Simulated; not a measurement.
Values are calculated unless marked as measured or tabulated.
All-electron atom: the rhenium ion Re3+ in [Xe] 4f14 5d(3/2: 3, 5/2: 0) 6s1 (not the ground configuration).

Level of theory: Dirac Kohn-Sham, BLYP, spin-unpolarised, spherical densities, finite nucleus; Fermi nuclear charge, rms radius 5.3698 fm (a radial shooting solver on a logarithmic mesh with Libxc functionals).

Energy parts (eV):
| part | energy |
|---|---|
| total | -454809.16 |
| kinetic | 514093.61 |
| electron-nucleus | -1135201.41 |
| Hartree | 175355.32 |
| exchange-correlation | -9056.68 |

Orbitals (lengths in bohr, moments of r in powers of bohr; <r^-3> diverges for s and p1/2):
orbital  occ.  eigenvalue (eV)   <1/r>       <r^4>  <r^-3>
1s1/2       2        -71572.54   88.71   5.461e-07       -
2s1/2       2        -12428.91   21.63  0.00008126       -
2p1/2       2        -11897.38   21.60  0.00004879       -
2p3/2       4        -10457.34   18.04  0.00007193   17110
3s1/2       2        -2902.535   7.942    0.002993       -
3p1/2       2        -2664.585   7.859    0.002634       -
3p3/2       4        -2351.872   6.936    0.003510    3892
3d3/2       4        -1951.055   6.831    0.002371   674.4
3d5/2       6        -1883.163   6.615    0.002588   570.8
4s1/2       2        -631.5840   3.342     0.06982       -
4p1/2       2        -532.2075   3.233     0.07592       -
4p3/2       4        -459.2107   2.911      0.1012   909.2
4d3/2       4        -295.7985   2.699      0.1282   138.7
4d5/2       6        -282.3121   2.622      0.1403   114.9
5s1/2       2        -117.7441   1.313       2.074       -
5p1/2       2         -87.4068   1.189       3.073       -
4f5/2       6         -76.5839   2.182      0.3770   21.61
5p3/2       4         -76.0980   1.078       4.255   138.9
4f7/2       8         -74.0667   2.151      0.4027   20.58
5d3/2       3         -35.8944  0.7943       15.51   12.24
5d5/2       0         -34.7324  0.7714       17.20   9.977
6s1/2       1         -30.8152  0.5143       68.81       -

The highest occupied level is 6s1/2 at -30.815 eV. The configuration is held as typed, so some empty levels lie below it. The density falls to 0.001 e/bohr^3 at r = 3.73 bohr.

Run time: the calculation behind this needed 0.23 s on one thread (processor not recorded).
